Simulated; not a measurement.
The nickel ion Ni3+, 25 electrons, occupied as [Ne] 3s1 3p6 3d8 (not the ground configuration).

Method: non-relativistic Kohn-Sham, PBE, spin-polarised, spherical densities, point nucleus; open shells are filled with parallel spins first; computed with a radial shooting solver on a logarithmic mesh with Libxc functionals.

Energy parts (eV):
total: -40873.032
kinetic: 40844.677
electron-nucleus: -96571.145
Hartree: 16527.233
exchange-correlation: -1673.798

Orbitals (lengths in bohr, moments of r in powers of bohr):
orbital  occ.  eigenvalue (eV)      <r>
1s up       1        -8167.737  0.05483
1s down     1        -8167.111  0.05483
2s up       1        -1005.716   0.2483
2s down     1        -1003.887   0.2481
2p up       3        -883.5283   0.2166
2p down     3        -882.0176   0.2164
3s up       1        -150.5535   0.7420
3s down     0        -146.3470   0.7458
3p up       3        -112.9471   0.7687
3p down     3        -108.8986   0.7746
3d up       5         -49.9783   0.8748
3d down     3         -46.3997   0.8996

The highest occupied level is 3d down at -46.400 eV. The configuration is held as typed, so some empty levels lie below it. Summed over all electrons, <r^2> = 13.24 bohr^2, which gives a Langevin (diamagnetic) susceptibility term of -10.5 x 10^-6 cm^3/mol. The density falls to 0.001 e/bohr^3 at r = 2.69 bohr. Virial ratio -V/T = 2.00069.

Cost: the run behind this took 0.1 s (wall time) on one thread (processor not recorded).
